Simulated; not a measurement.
Reactions of `C[CH2][In]([OH])[F]`.

Program: an electronic-structure code. Geometries: PBE0-D4/def2-TZVP. ΔE: electronic, gas phase. CCSD(T)/CBS adds triple-zeta CCSD(T) − MP2 to the extrapolated MP2 energy (def2 sets, frozen cores). This one scheme is used for every species, atoms too. For atomizations the MP2-based limit and the directly extrapolated one differ by several kJ/mol either way, and by 10 to 25 for some Ge, Se and Sn compounds, so smaller differences from it don't rank the levels. Functionals use def2-TZVPP. Open shells (•) are unrestricted, without spin–orbit coupling. Spin–orbit coupling would lower the free atoms: a little for C, F, O; strongly for In. Elements past krypton have def2 core potentials. Bonds to In are less sure, by a few kJ/mol each and by 10 to 20 or more in all where they break to atoms, as the def2 sets lack core-valence functions. One conformer a species, not always the lowest.

```tsv
reaction	CCSD(T)/CBS(def2) (kJ/mol)
`C[CH2][In]([OH])[F]` + `C[CH2][In]([OH])[SH]` → `C[CH](C)[In]([OH])[SH]` + `[CH3][In]([OH])[F]`	-10
`C[CH2][In]([OH])[F]` → 2 C• + F• + 6 H• + In• + O•	3947
`C[CH2][In]([OH])[F]` + `CCBS[SiH3]` → `C[CH2][In]([F])[CH2]C` + `OBS[SiH3]`	-70
`C[CH2][In]([OH])[F]` + `CNC` → `C[N](C)[In]([OH])[F]` + `CC`	?
`C[CH2][In]([OH])[F]` + `COC(=O)O` → `CCOC(=O)OC` + `[OH][InH][F]`	?
`C[CH2][In]([OH])[F]` + H–F → `[OH][In]([F])[F]` + `CC`	-50
`C[CH2][In]([OH])[F]` + `CC` → `C[CH2][In]([F])[CH2]C` + H₂O	?
`C[CH2][In]([OH])[F]` + H₂S → `[OH][In]([F])[SH]` + `CC`	-103
`C[CH2][In]([OH])[F]` + H₂S → `C[CH2][In]([F])[SH]` + H₂O	-67
`C[CH2][In]([OH])[F]` + H₂ → `[CH3][In]([OH])[F]` + CH₄	-80
```

(1) Fill in the missing values. (An estimate is asked.)

Largest T1 diagnostic: 0.018, for `[OH][In]([F])[F]`.

## Answers

(1) Computed: `C[CH2][In]([OH])[F]` + `CNC` → `C[N](C)[In]([OH])[F]` + `CC`: -23.0 kJ/mol; `C[CH2][In]([OH])[F]` + `COC(=O)O` → `CCOC(=O)OC` + `[OH][InH][F]`: +53.8 kJ/mol; `C[CH2][In]([OH])[F]` + `CC` → `C[CH2][In]([F])[CH2]C` + H₂O: +46.9 kJ/mol.

Wall-clock times of runs on species here (2 to 16 atoms): PBE0-D4/def2-TZVPP single point (21 runs), 0.05 to 13 s each on 2 to 4 threads, plus one NVIDIA H100 GPU for 5 of the runs; PBE0-D4/def2-TZVP vibrational analysis (15 runs), 0.15 s to 6.2 min each on 2 to 4 threads, plus one NVIDIA H100 GPU for one of the runs. They ran on various AMD EPYC and Arm Neoverse processors (where recorded). Some hosts and some GPUs were shared, and the program was a development build.
